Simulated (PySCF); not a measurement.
The aim was a calculation of HB, charge -1, doublet, at the geometry of the source list (a state made from the parent by changing its charge; the spin is typed, not shown lowest) (at UHF/6-31G its highest filled level lies above zero, so its values depend strongly on the basis, on diffuse functions most of all) with CCSD/6-31G (PySCF).

The PySCF input:
```python
from pyscf import gto, scf, cc

mol = gto.M(
    atom='''
B     0.32270000    0.09790000   -0.47190000
Hh    -0.32270000   -0.09790000    0.47190000
''',
    basis='6-31g',
    charge=-1,
    spin=1,
    verbose=4,
)

mf = scf.UHF(mol)
mf.kernel()

mycc = cc.CCSD(mf)
mycc.kernel()
print('E(CCSD) = %.10f' % mycc.e_tot)
mf.analyze()
```

It wrote (shortened):

```
Traceback (most recent call last):
  File "input.py", line 3, in <module>
    mol = gto.M(
          ^^^^^^
  File "site-packages/pyscf/gto/mole.py", line 119, in M
  File "site-packages/pyscf/gto/mole.py", line 2558, in build
  File "site-packages/pyscf/gto/mole.py", line 394, in format_atom
  File "site-packages/pyscf/gto/mole.py", line 394, in <listcomp>
  File "site-packages/pyscf/gto/mole.py", line 373, in str2atm
  File "site-packages/pyscf/data/elements.py", line 1218, in _atom_symbol
RuntimeError: Unsupported atom symbol HH
```

Problem. Diagnose this run.

Solution. The element symbol of atom 2 was typed as Hh. The program stops before any SCF cycle: `RuntimeError: Unsupported atom symbol HH`. Mend: type H.
```diff
-Hh    -0.32270000   -0.09790000    0.47190000
+H    -0.32270000   -0.09790000    0.47190000
 ''',
```
The mended run converges to -25.10050 Eh.
